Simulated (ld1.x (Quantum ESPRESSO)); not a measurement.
## How hard is this strontium (Sr) TM potential?

Sr, norm-conserving Troullier–Martins (Kleinman–Bylander form), made with ld1.x (Quantum ESPRESSO) 7.5 (PBEsol, fully relativistic). Core [Ar] 3d10, reference 4s2 4p6 4d0 5s1.75 5p0.25. Waves: 4s (bound): rc 1.55 bohr; 4p (bound): rc 2.60 bohr; 4d (bound, empty): rc 3.50 bohr. Local part: the d channel. Core correction: none.

Open shells are filled in proportion to 2j + 1 (rel_dist='average').

Occupied shells without a wave of their own: 5p, 5s. They enter only through the test configuration that unscreens the potential.

The pseudo-atom Hamiltonian at the reference potential is diagonalised in spherical Bessel functions j_l(qr) that vanish at 20 bohr, with q² up to the cutoff. All-electron valence levels (Ry): 4s -3.0283, 5s -0.2727, 4p1/2 -1.7588, 5p1/2 -0.1076, 4p3/2 -1.6730, 5p3/2 -0.1028, 4d3/2 -0.1138, 4d5/2 -0.1102.

**Question.** How do the lowest levels (Ry) of each channel move with the cutoff, and are there ghosts?

**Answer.**

```tsv
cutoff (Ry)	s #1	s #2	s #3	p1/2 #1	p1/2 #2	p1/2 #3	p3/2 #1	p3/2 #2	p3/2 #3	d3/2 #1	d5/2 #1	f #1	f #2	Σ f·Δε (mRy)
8	-2.3712	-0.1901	0.0108	-1.6415	-0.0926	0.0398	-1.5799	-0.0898	0.0408	-0.0859	-0.0859	0.0839	0.1947	2079.0
18	-2.9636	-0.2642	-0.0043	-1.7584	-0.1078	0.0346	-1.6727	-0.1038	0.0357	-0.1116	-0.1116	0.0839	0.1946	156.0
30	-3.0139	-0.2754	-0.0065	-1.7588	-0.1079	0.0346	-1.6729	-0.1039	0.0357	-0.1116	-0.1116	0.0839	0.1946	34.0
50	-3.0238	-0.2773	-0.0068	-1.7588	-0.1079	0.0346	-1.6730	-0.1039	0.0357	-0.1116	-0.1116	0.0839	0.1946	10.6
70	-3.0277	-0.2781	-0.0069	-1.7588	-0.1079	0.0346	-1.6730	-0.1039	0.0357	-0.1116	-0.1116	0.0839	0.1946	1.4
110	-3.0282	-0.2782	-0.0070	-1.7588	-0.1079	0.0346	-1.6730	-0.1039	0.0357	-0.1116	-0.1116	0.0839	0.1946	0.2
400	-3.0283	-0.2782	-0.0070	-1.7588	-0.1079	0.0346	-1.6730	-0.1039	0.0357	-0.1116	-0.1116	0.0839	0.1946	0.0
```

Result: no extra level below or beside the all-electron valence levels (s, p1/2, p3/2, d3/2, d5/2, f tested); 10 mRy is reached at 55 Ry and 1 mRy at 90 Ry.

Its largest configuration-test error is -345 meV.

The calculation behind this took 4.9 s (wall time) on one thread (processor not recorded).
